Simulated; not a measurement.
Pb, 82 electrons, occupied as [Xe] 4f14 5d10 6p2 7s2 (not the ground configuration). Method: scalar-relativistic Kohn-Sham, exchange-only LDA, spin-polarised, spherical densities, finite nucleus; open shells are filled with parallel spins first (spin-orbit coupling, left out, can overturn this in heavy ions); Fermi nuclear charge, rms radius 5.5012 fm; computed with a radial shooting solver on a logarithmic mesh with Libxc functionals.

Local quantities along the radius. ELF = 1/(1 + alpha^2) is the electron localisation function; alpha = (tau - tau_W)/tau_unif compares the Pauli kinetic energy density with that of the uniform gas (summed over spins). tau is taken from the large components.

r (bohr),ELF,alpha
0.001187,0.999,0.02371
0.001648,0.999,0.02711
0.002288,0.999,0.03274
0.003201,0.998,0.04280
0.004444,0.996,0.06116
0.006169,0.990,0.09871
0.008633,0.966,0.1884
0.01198,0.854,0.4138
0.01664,0.533,0.9367
0.02328,0.334,1.413
0.03232,0.515,0.9709
0.04486,0.733,0.6028
0.06277,0.618,0.7867
0.08714,0.349,1.365
0.121,0.595,0.8257
0.1693,0.669,0.7027
0.235,0.289,1.568
0.3262,0.620,0.7821
0.4565,0.659,0.7199
0.6337,0.318,1.466
0.8797,0.588,0.8379
1.231,0.627,0.7713
1.709,0.331,1.421
2.372,0.225,1.858
3.319,0.146,2.416
4.608,0.405,1.212
6.397,0.955,0.2177
8.951,0.999,0.03377
12.43,1.000,0.005844
17.25,1.000,0.0008381

On this mesh the ELF has minima near r = 0.023, 0.087, 0.23, 0.63, 3.3 bohr, which separate the shells, and maxima near 0.045 (0.73), 0.14 (0.71), 0.39 (0.72), 1.0 (0.68).

Self-consistent cycle (total energy in hartree, residual of the potential): 1: -20850.62804, 9e+00; 2: -20854.95133, 4e+00; 3: -20855.42075, 7e-01; 4: -20855.27494, 2e-01; 5: -20855.27929, 2e-02; 6: -20855.28360, 7e-03; 7: -20855.28364, 3e-03; 8: -20855.28366, 3e-04; 9: -20855.28366, 1e-04; 10: -20855.28366, 7e-05; 11: -20855.28366, 5e-05; 12: -20855.28366, 4e-07; 13: -20855.28366, 6e-08; 14: -20855.28366, 2e-08; 15: -20855.28366, 9e-10.

The calculation behind this took 0.29 s (wall time) on one thread (processor not recorded).
